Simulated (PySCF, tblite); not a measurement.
Isomers of C5H10F3PS, one GFN2-xTB conformer each. Single-point energies are computed at PBE0/pcSseg-1 (PySCF, gas phase, no added dispersion term), electronic only.

Task: Rank them by PBE0/pcSseg-1 energy, lowest first (kJ/mol).
A. `[CH3:1][CH:2]([CH3:3])[P@@:4]([CH3:5])(=[S:6])[C:7]([F:8])([F:9])[F:10]` with C1–C2–P4–C5 -70°
B. `[CH3:1][CH2:2][CH2:3][P@:4]([CH3:5])(=[S:6])[C:7]([F:8])([F:9])[F:10]` with C1–C2–C3–P4 -176°, C2–C3–P4–C5 180°
C. `[CH3:1][P:2]([CH3:3])(=[S:4])[CH2:5][CH2:6][C:7]([F:8])([F:9])[F:10]` with C1–P2–C5–C6 100°, P2–C5–C6–C7 -84°
D. `[CH3:1][CH2:2][P:3](=[S:4])([CH2:5][CH3:6])[C:7]([F:8])([F:9])[F:10]` with C1–C2–P3–S4 -55°, C2–P3–C5–C6 -179°

Result: C (0.0), B (56.6), A (58.4), D (61.2).

Neighbours about 10 kJ/mol apart or less (CCC[P@](C)(=S)C(F)(F)F and CC(C)[P@@](C)(=S)C(F)(F)F; CC(C)[P@@](C)(=S)C(F)(F)F and CCP(=S)(CC)C(F)(F)F) can change places with a better method, another conformer or zero-point energy. GFN2-xTB itself gives, in the same order: 0.0, 30.7, 25.7, 34.1. Both levels put the same isomer lowest; measured from each level's own lowest isomer, the values differ by up to 32.7 kJ/mol (CC(C)[P@@](C)(=S)C(F)(F)F: 25.7 against 58.4).

Task: Which frontier levels, dipoles and rotational constants go with these structures?

Result: 
| SMILES | HOMO (eV, PBE0/pcSseg-1) | LUMO (eV) | dipole (D) | A, B, C (MHz) |
| --- | --- | --- | --- | --- |
| CP(C)(=S)CCC(F)(F)F | -6.58 | 0.78 | 4.75 | 1612, 600.0, 554.2 |
| CCC[P@](C)(=S)C(F)(F)F | -6.95 | 0.63 | 4.12 | 1089, 777.1, 632.9 |
| CC(C)[P@@](C)(=S)C(F)(F)F | -6.96 | 0.53 | 4.21 | 1178, 834.4, 739.7 |
| CCP(=S)(CC)C(F)(F)F | -6.98 | 0.45 | 4.15 | 1059, 836.0, 741.5 |

Task: What happens when harmonic zero-point energies from GFN2-xTB frequencies are added?

Result: 
```json
{"SMILES": "CP(C)(=S)CCC(F)(F)F", "ZPE (kJ/mol)": "378.6", "electronic (kJ/mol)": "0.0", "with ZPE (kJ/mol)": "0.0"}
{"SMILES": "CCC[P@](C)(=S)C(F)(F)F", "ZPE (kJ/mol)": "380.7", "electronic (kJ/mol)": "56.6", "with ZPE (kJ/mol)": "58.7"}
{"SMILES": "CC(C)[P@@](C)(=S)C(F)(F)F", "ZPE (kJ/mol)": "380.1", "electronic (kJ/mol)": "58.4", "with ZPE (kJ/mol)": "59.9"}
{"SMILES": "CCP(=S)(CC)C(F)(F)F", "ZPE (kJ/mol)": "381.6", "electronic (kJ/mol)": "61.2", "with ZPE (kJ/mol)": "64.2"}
```

The zero-point energies span 3.0 kJ/mol. The order is unchanged.

Wall times with 20 atoms in the input, where recorded: PBE0/pcSseg-1 NMR shielding in PySCF (4 runs), 63 s to 3.3 min each. They ran on one thread of Arm Neoverse V1 (where recorded). Each time covers all that its run computed. Some hosts were shared with other jobs, which can slow a run.
